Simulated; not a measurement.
Consider the formal exchange of groups at a B–N bond: `CB[NH][AlH2]` + `CCF` → `CBC(C)F` + `[NH2][AlH2]`.

Program: an electronic-structure code. Geometries: PBE0-D4/def2-TZVP. ΔE: electronic, gas phase. CCSD(T)/CBS adds triple-zeta CCSD(T) − MP2 to the extrapolated MP2 energy (def2 sets, frozen cores). This one scheme is used for every species. One conformer a species, not always the lowest. Close contacts that the SMILES don't draw, and that count in the energies: H···Al 1.95 Å in `CB[NH][AlH2]`.

`CB[NH][AlH2]`:

```xyz
11

C    -0.706   -0.067    1.692
B    -0.104   -0.016    0.254
N     0.109    0.983   -0.665
Al    0.822   -0.208   -1.853
H     0.023   -0.470    2.403
H    -1.568   -0.741    1.727
H    -1.024    0.915    2.047
H     0.292   -1.129   -0.218
H    -0.122    1.951   -0.522
H    -0.118   -0.831   -2.966
H     2.396   -0.387   -1.900
```

`CCF`:

Cartesian coordinates in Å:
```
C 0.073 -0.665 -0.380
C -0.074 0.668 0.299
F -0.047 0.507 1.675
H 0.052 -0.534 -1.465
H -0.741 -1.335 -0.098
H 1.020 -1.135 -0.109
H -1.025 1.147 0.044
H 0.742 1.347 0.033
```

`CBC(C)F`:

```xyz
13

C     0.540   -0.202    1.921
B     0.450    0.528    0.559
C    -0.702    0.286   -0.473
C    -0.220   -0.221   -1.821
F    -1.682   -0.596    0.004
H     1.047    0.369    2.701
H     1.181   -1.079    1.732
H    -0.413   -0.590    2.283
H     1.304    1.298    0.208
H    -1.211    1.252   -0.628
H     0.294   -1.180   -1.718
H     0.474    0.494   -2.268
H    -1.065   -0.358   -2.499
```

`[NH2][AlH2]`:

Cartesian coordinates in Å:
```
N 0.720 -0.469 0.375
Al -0.636 0.414 -0.331
H 1.178 -1.259 -0.050
H 1.148 -0.255 1.262
H -1.180 -0.066 -1.739
H -1.230 1.635 0.484
```

| species | HF/def2-QZVPP energy (Eh) |
| --- | --- |
| `CB[NH][AlH2]` | -363.12661 |
| `CCF` | -178.16640 |
| `CBC(C)F` | -242.48648 |
| `[NH2][AlH2]` | -298.76514 |

**Question.** Work out ΔE.

**Answer.** ΔE = (-242.48648) + (-298.76514) − (-363.12661) − (-178.16640) = 0.04139 Eh = +1.13 eV. CCSD(T)/CBS gives +1.23 eV.

Largest T1 diagnostic among the species: 0.012.

In def2-TZVPP, CCSD(T) changes the Hartree–Fock value by +0.13 eV (the triples alone add +0.03 eV) and MP2 changes it by +0.15 eV.

Wall times of runs on species here (6 to 13 atoms): PBE0-D4/def2-TZVPP single point (4 runs), 1.5 to 3.6 s each on 2 to 4 threads; PBE0-D4/def2-TZVP relaxation (4 runs), 9.5 to 29 s each on 2 to 4 threads; MP2/def2-QZVPP single point (3 runs), 10 to 28 s each on 2 to 4 threads; PBE0-D4/def2-TZVP vibrational analysis (3 runs), 30 s to 2.8 min each on 2 threads; CCSD(T)/def2-QZVPP single point, 77 s on 2 threads; CCSD(T)/def2-TZVPP single point (4 runs), 8 s to 6.8 min each on 2 to 4 threads. The processor was Arm Neoverse V2 (where recorded). Some hosts were shared with other jobs. The program was a development build.
